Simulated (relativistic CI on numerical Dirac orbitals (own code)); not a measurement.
# Electric-dipole transitions in Ts CI

Calculated at this level of theory: Dirac-Coulomb-Breit CI, orbitals from a KLI potential per configuration, a model potential for QED, unscaled Slater integrals (own radial code, finite nucleus).

Configurations in the expansion (outside the closed core [Ne]): 3s²3p⁵, 3s²3p⁴3d, 3s3p⁶, 3s3p⁵3d, 3s3p⁴3d², 3p⁶3d, 3s²3p⁴4s, 3s²3p³3d4p, 3s²3p⁴4p, 3s3p⁴3d4s, 3s²3p⁴4d, 3s²3p⁴4f, 3p⁶4s, 3s3p⁵4s, 3p⁶4p, 3s3p⁵4p, 3s²3p⁴5s, 3s²3p³4s4p, 3s3p⁵4d, 3s²3p⁴5p, 3p⁵3d4p, 3s3p⁵4f, 3s²3p⁴5d, 3s²3p⁴5f, 3s²3p⁴5g, 3s3p⁴4s², 3s²3p⁴6s, 3s²3p⁴6p, 3s²3p³3d², 3s²3p²3d³, 3s3p³3d³, 3s²3p²3d²4s, 3s²3p²3d²4p, 3s²3p²3d²4d, 3p⁵3d², 3p⁴3d³, 3p⁴3d²4s, 3p⁴3d²4p, 3p⁴3d²4d, 3s²3p³3d4s, 3s3p³3d²4s, 3s²3p²3d4s², 3s²3p²3d4s4p, 3s²3p²3d4s4d, 3s²3p³4s², 3s3p³3d4s², 3s²3p²4s²4p, 3s²3p²4s²4d, 3p⁵3d4s, 3p⁴3d4s², 3p⁴3d4s4p, 3p⁴3d4s4d, 3s²3p³4p², 3s²3p²3d4p², 3s3p³3d4p², 3s²3p²4s4p², 3s²3p²4p³, 3s²3p²4p²4d. Double excitations out of closed p, d and f shells are left out; levels of such configurations are missing from the list, as are those of other unlisted configurations, and high levels can miss mixing partners. These lack a partner that the ground configuration has and come out too high: 3s²3p⁴4f, 3s3p⁵4p, 3s²3p⁴5s, 3s3p⁵4d, 3s²3p⁴5p.

```csv
λ vac (Å),Lower,Upper,A (s⁻¹),E lower (Ry),E upper (Ry)
2.0030,3s²3p⁵ ²P°3/2 [1],3s²3p⁴4s ²P3/2 [298],5.77e+14,0.000,454.950
2.8166,3s²3p³3d² ²F°5/2 [9],3s²3p²3d³ ²D3/2 [124],3.68e+14,66.310,389.849
2.8257,3s²3p³3d² ²G°7/2 [8],3s²3p²3d³ ²F5/2 [121],5.41e+14,66.268,388.762
2.8274,3s²3p³3d² ⁴G°9/2 [19],3s²3p²3d³ ⁴D7/2 [245],2.77e+14,112.605,434.907
2.8319,3s²3p³3d² ⁴F°7/2 [20],3s²3p²3d³ ⁴D5/2 [246],3.51e+14,113.375,435.167
2.8348,3s²3p³3d² ²G°9/2 [29],3s²3p²3d³ ²F7/2 [260],5.46e+14,117.884,439.336
2.8352,3s²3p³3d² ²H°11/2 [21],3s²3p²3d³ ²G9/2 [250],5.30e+14,114.837,436.253
2.8374,3s²3p³3d² ²F°7/2 [26],3s²3p²3d³ ²D5/2 [252],4.31e+14,115.718,436.881
2.8376,3s²3p⁴3d ²F7/2 [4],3s²3p³3d² ²D°5/2 [88],5.65e+14,32.652,353.795
2.8391,3s²3p⁴3d ²D3/2 [2],3s²3p³3d² ⁴P°1/2 [86],5.94e+14,31.735,352.705
2.8411,3s²3p³3d² ²F°5/2 [32],3s²3p²3d³ ²F5/2 [265],4.67e+14,119.846,440.585
2.8418,3s²3p⁴3d ⁴F9/2 [13],3s²3p³3d² ⁴D°7/2 [161],5.20e+14,79.611,400.272
2.8421,3s²3p³3d² ⁴G°9/2 [19],3s²3p²3d³ ²G9/2 [242],2.20e+14,112.605,433.234
2.8421,3s²3p⁴3d ⁴D5/2 [3],3s²3p³3d² ⁴D°3/2 [87],4.45e+14,32.629,353.255
2.8435,3s²3p³3d² ²F°7/2 [26],3s²3p²3d³ ²F7/2 [249],3.74e+14,115.718,436.187
2.8444,3s²3p⁴3d ²D3/2 [6],3s²3p³3d² ²D°3/2 [90],5.76e+14,35.571,355.948
2.8456,3s²3p³3d² ²G°9/2 [29],3s²3p²3d³ ²G9/2 [256],4.64e+14,117.884,438.126
2.8469,3s²3p⁴3d ²D5/2 [17],3s²3p³3d² ²P°3/2 [170],5.41e+14,85.095,405.189
2.8474,3s²3p⁴3d ²F7/2 [12],3s²3p³3d² ²D°5/2 [159],4.73e+14,79.495,399.532
2.8481,3s²3p³3d² ²H°11/2 [21],3s²3p²3d³ ²H11/2 [244],5.98e+14,114.837,434.790
2.8493,3s²3p³3d² ²P°3/2 [11],3s²3p²3d³ ²D3/2 [124],4.22e+14,70.027,389.849
2.8505,3s²3p⁵ ²P°3/2 [1],3s²3p⁴3d ²P1/2 [69],6.62e+14,0.000,319.691
2.8520,3s²3p⁴3d ²F7/2 [4],3s²3p³3d² ²F°7/2 [85],4.64e+14,32.652,352.176
2.8536,3s²3p⁴3d ⁴D5/2 [3],3s²3p³3d² ²D°5/2 [84],2.32e+14,32.629,351.964
2.8578,3s²3p⁴3d ⁴F9/2 [13],3s²3p³3d² ²G°9/2 [156],2.34e+14,79.611,398.481
2.8580,3s²3p⁴3d ²F7/2 [12],3s²3p³3d² ²F°7/2 [155],3.07e+14,79.495,398.342
2.8586,3s²3p⁴3d ²D5/2 [17],3s²3p³3d² ²F°7/2 [168],3.53e+14,85.095,403.880
2.8623,3s²3p⁴3d ²D5/2 [15],3s²3p³3d² ²F°7/2 [163],3.05e+14,83.667,402.032
2.8631,3s²3p⁴3d ²D5/2 [15],3s²3p³3d² ²F°5/2 [162],3.07e+14,83.667,401.952
2.8638,3s²3p³3d² ⁴G°11/2 [40],3s²3p²3d³ ⁴H13/2 [388],3.07e+14,161.842,480.044
2.8647,3s²3p⁵ ²P°3/2 [1],3s²3p⁴3d ²D3/2 [68],2.82e+14,0.000,318.105
2.8685,3s²3p⁴3d ⁴F9/2 [13],3s²3p³3d² ²H°11/2 [150],2.63e+14,79.611,397.290
2.8703,3s²3p⁵ ²P°3/2 [1],3s²3p⁴3d ²D5/2 [67],2.76e+14,0.000,317.482
2.8714,3s²3p⁴3d ⁴F9/2 [13],3s²3p³3d² ²G°9/2 [147],1.47e+14,79.611,396.976
2.8732,3s²3p³3d² ²G°7/2 [8],3s²3p²3d³ ²G7/2 [115],4.41e+14,66.268,383.429
2.8786,3s²3p³3d² ²F°5/2 [9],3s²3p²3d³ ⁴F5/2 [113],2.70e+14,66.310,382.880
2.8992,3s²3p³3d² ⁴F°7/2 [20],3s²3p²3d³ ⁶G7/2 [218],2.40e+14,113.375,427.688
2.9148,3s²3p⁴3d ⁴D5/2 [3],3s²3p³3d² ⁴H°7/2 [78],1.05e+14,32.629,345.266
2.9323,3s²3p³3d² ²G°7/2 [8],3s3p⁴3d² ²G7/2 [107],1.54e+14,66.268,377.033
2.9327,3s²3p³3d² ²F°5/2 [9],3s3p⁴3d² ²G7/2 [107],1.48e+14,66.310,377.033
2.9355,3s²3p²3d³ ⁴F3/2 [18],3s3p³3d³ ²F°5/2 [176],3.17e+14,101.538,411.964
2.9468,3s²3p²3d³ ²H9/2 [36],3s3p³3d³ ²H°11/2 [316],3.00e+14,150.505,459.750
10.692,3s²3p⁴3d ²F7/2 [4],3s²3p³3d² ²G°9/2 [29],8.63e+12,32.652,117.884
10.709,3s²3p⁵ ²P°3/2 [1],3s²3p⁴3d ²D5/2 [17],1.01e+13,0.000,85.095
10.759,3s²3p⁴3d ⁴D5/2 [3],3s²3p³3d² ²G°7/2 [27],7.66e+12,32.629,117.326
```

Terms are leading LS components. Brackets give the number of a level in order of energy, since labels repeat. The list gives strong lines, with weight on those to low levels, without lines whose two gauges differ by over a factor of 2.5, among the lowest 400 of 10106 levels, so that lines to higher ones, which can be the strongest, are missing. Levels whose partners in the same complex of configurations lie outside the list can be far off, and so can their lines. Rates are taken at the computed energies, electric ones in the length gauge.

At this charge energies of transitions that change n are usually good to better than 1 %, and those within a shell (Δn = 0) to a few per cent.

LS names give the leading component of a level, which can be under half, so a name can repeat, a term be missing and a line seem to break the LS rules.

Cost: the calculation behind this took 15 s of wall time on one thread of Arm Neoverse V1. The host was shared, so the time is rough.
